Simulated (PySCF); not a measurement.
# How methods differ on the excitation energy of At

At [Xe] 4f14 5d10 6s2 6p5 (2P) → At [Xe] 4f14 5d10 6s1 6p6 (2S), as a difference of total energies. Calculation: PySCF 2.14, in x2c-QZVPPall (16s10p9d6f1g, 142 functions); scalar relativity by spin-free X2C-1e. Correlated levels: valence: [Xe] 4f14 5d10 frozen; valence and next inner shell: [Kr] 4d10 4f14 frozen. The calculations carry no spin-orbit coupling.

| method | excitation energy (eV) |
| --- | --- |
| UHF | 14.706 |
| LDA | 12.682 |
| PBE | 12.651 |
| PBE0 | 13.191 |
| r2SCAN | 13.037 |
| ROHF | 14.783 |
| MP2 (valence) | 13.062 |
| SCS-MP2 (valence) | 12.852 |

Estimate what SCS-MP2 (valence and next inner shell) gives.

12.389 eV, closest to PBE among the rows shown.

Estimate what MP2 (valence and next inner shell) gives.

12.539 eV, closest to PBE among the rows shown.

A first-order spin-orbit estimate (lowest level to lowest level, LS coupling) adds 0.835 eV.

The upper state lies above the first ionisation limit, where it may autoionise and the basis confines it.
